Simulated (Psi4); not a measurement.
The Psi4 input:
```
memory 2 GB

molecule mol {
0 1
  Si    0.793888    0.357864   -0.756977
  Cl    1.736832    0.197442    1.044402
  Si   -1.336129   -0.559593   -0.645376
  N    -2.330196   -0.057767    0.673519
  H     0.854505    1.792198   -1.064622
  H     1.691786   -0.294500   -1.713582
  H    -2.105585   -0.172492   -1.831359
  H    -1.303124   -2.019921   -0.513543
  H    -2.706215    0.876849    0.676897
  H    -2.054766   -0.310087    1.609685
}

set basis def2-sv(p)
set reference rks

energy('pbe')
print_variables()
```

### Question
What does this run give for the dipole moment, total energy, nuclear repulsion energy, number of basis functions?

### Answer

The dipole moment is 1.38 D, the total energy is -1096.6424 Eh and the nuclear repulsion energy comes out as 270.8488 Eh. The number of basis functions is 80.

### Question
Roughly what does it cost on one core?

### Answer
very roughly 13 core-seconds.
